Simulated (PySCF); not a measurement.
## Field gradients at the hydrogen positions

In(OMe2)2H3, C4H15InO2.
Geometry (PBE0-D3(BJ)/def2-SVP, Å), atoms numbered from 1 in this order:
```xyz
22
C4H15InO2 angstrom
In     0.2056   -0.0219    0.0074
O      0.1709    0.1085    2.5104
C     -1.0904   -0.0449    3.1053
C      0.9586    1.1110    3.0961
H     -1.6131   -0.8474    2.5682
H     -1.6859    0.8840    3.0338
H     -0.9920   -0.3253    4.1697
H      0.4679    2.0998    3.0309
H      1.1608    0.8822    4.1582
H      1.9089    1.1469    2.5482
O      0.1996   -0.1167   -2.4897
C     -1.0486    0.0306   -3.1132
C      1.0208   -1.0864   -3.0847
H     -1.6017    0.8047   -2.5652
H     -1.6262   -0.9120   -3.0876
H     -0.9275    0.3466   -4.1652
H      0.5516   -2.0870   -3.0541
H      1.2388   -0.8258   -4.1362
H      1.9615   -1.1155   -2.5193
H      1.9466    0.0588    0.0183
H     -0.7617    1.4337   -0.0594
H     -0.6083   -1.5688    0.0712
```

Level: PBE0/pcSseg-1 (def2-TZVP on In) (PySCF, non-relativistic but for the core potentials past Kr); Q(2H) = 0.00286 b; rigid geometry, the same for H and D, with no vibrational averaging.

Question: Rank these positions by the coupling χzz of a deuteron there, largest first.
A. H21 (hydrogen on indium)
B. H5 (hydrogen on carbon)
C. H7 (hydrogen on carbon)

Answer: B (191 kHz), C (186 kHz), A (60 kHz).

Q: What are Vzz, η and χzz (234.96 MHz × Q × Vzz) at all hydrogens?

A: 
```csv
atom,bonded to,bond length (Å),Vzz (au),η,χzz (kHz)
H5,C3,1.098,0.2844,0.08,191
H6,C3,1.106,0.2735,0.09,184
H7,C3,1.105,0.2767,0.09,186
H8,C4,1.106,0.2734,0.09,184
H9,C4,1.105,0.2766,0.09,186
H10,C4,1.098,0.2852,0.08,192
H14,C12,1.098,0.2843,0.08,191
H15,C12,1.106,0.2735,0.09,184
H16,C12,1.105,0.2766,0.09,186
H17,C13,1.106,0.2738,0.09,184
H18,C13,1.105,0.2767,0.09,186
H19,C13,1.098,0.2847,0.08,191
H20,In1,1.743,0.0903,0.10,61
H21,In1,1.749,0.0888,0.09,60
H22,In1,1.749,0.0889,0.09,60
```

Q: Average by the element that carries the hydrogen.

A: on C: 187 kHz over 12 positions, mean bond length 1.103 Å; on In: 60 kHz over 3 positions, mean bond length 1.747 Å.

Geometry: PBE0-D3(BJ)/def2-SVP; no solvent, vibrations or thermal averaging. Atoms past krypton carry effective core potentials; spin–orbit coupling is left out. The small basis limits the accuracy of the gradients.

These values come from a run that also computed NMR shieldings. Time: 2.4 min (grids of density and orbitals included); peak memory 1.2 GiB. Hardware: AMD EPYC, one thread, shared host with 64 logical CPUs at a one-minute load of 62.
